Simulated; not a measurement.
All-electron atom: Am74+ in [Ar] 3d3 (the NIST ground configuration). Method: non-relativistic Kohn-Sham, LDA (Slater exchange, Perdew-Wang correlation), spin-unpolarised, spherical densities, point nucleus; relativity is left out, which matters for an element this heavy; computed with a radial shooting solver on a logarithmic mesh with Libxc functionals.

Radial electron density D(r) = 4 pi r^2 rho(r):

r (bohr),D(r) (e/bohr)
0.0005297,1.967
0.0006681,3.047
0.0008493,4.757
0.001071,7.254
0.001362,11.09
0.001717,16.49
0.002183,24.40
0.002753,34.83
0.0035,48.88
0.004413,65.43
0.00561,84.47
0.007075,102.3
0.008995,116.6
0.01134,122.7
0.01442,120.5
0.01819,114.5
0.02312,114.5
0.02916,128.2
0.03706,150.9
0.04674,159.9
0.05942,138.2
0.07494,101.7
0.09526,85.52
0.1201,93.66
0.1527,85.14
0.1926,47.76
0.2448,13.67
0.3088,1.896
0.3925,0.09250
0.495,0.001548

D(r) has 3 maxima, at r = 0.0119, 0.0453, 0.128 bohr, and minima at 0.0207, 0.0945 bohr, inside which lie 1.94, 11.12 electrons.

The calculation behind this took 0.05 s of wall time on one thread (processor not recorded).
